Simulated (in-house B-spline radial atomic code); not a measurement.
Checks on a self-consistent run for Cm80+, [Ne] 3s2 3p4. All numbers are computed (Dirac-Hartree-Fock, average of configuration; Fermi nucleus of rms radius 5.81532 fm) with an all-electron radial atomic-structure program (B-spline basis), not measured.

| orbital | q | ε (Eh) | <1/r> | <r²> | small-component weight |
| --- | --- | --- | --- | --- | --- |
| 1s1/2 | 2 | -5027.08753 | 132.406 | 0.000231578 | 0.14075 |
| 2s1/2 | 2 | -1176.29336 | 34.1586 | 0.00331632 | 0.034044 |
| 2p1/2 | 2 | -1146.94317 | 34.0163 | 0.00226419 | 0.034033 |
| 2p3/2 | 4 | -969.10366 | 24.1986 | 0.00336443 | 0.028505 |
| 3s1/2 | 2 | -467.33362 | 13.1938 | 0.019408 | 0.013179 |
| 3p1/2 | 1.3333 | -456.47218 | 13.1075 | 0.0171079 | 0.013109 |
| 3p3/2 | 2.6667 | -408.62011 | 10.4266 | 0.0216456 | 0.011642 |

Electron-electron repulsion V_ee = 1608.4024 hartree.

Q: What total energy follows from the eigenvalues?

A: The eigenvalues count the repulsion twice, so E = Σqε - V_ee = -21210.013 - 1608.402 = -22818.416 hartree; the run printed -22818.416.

Q: Does the Dirac virial theorem hold?

A: For a point nucleus E = -2c²Σq·w, with w the small-component weight. Here Σq·w = 0.60656 and c = 137.0360, so the ratio E/(-2c²Σq·w) is 1.001643; the finite nucleus accounts for the departure from 1.

Q: What diamagnetic shielding (Lamb formula) and susceptibility (Langevin formula) do the radii give?

A: σ = (α²/3)Σq<1/r> = 569.624/(3·137.036²) = 10111 ppm, and χ = -0.79199×10⁻⁶·Σq<r²> = -0.1144×10⁻⁶ cm³/mol with Σq<r²> = 0.14443 bohr². Both are non-relativistic formulas without the paramagnetism of open shells; for so heavy an element the full relativistic shielding is larger by tens of per cent and can be twice as large.

A run of the calculation behind this took 0.69 s of wall time on one thread (processor not recorded).
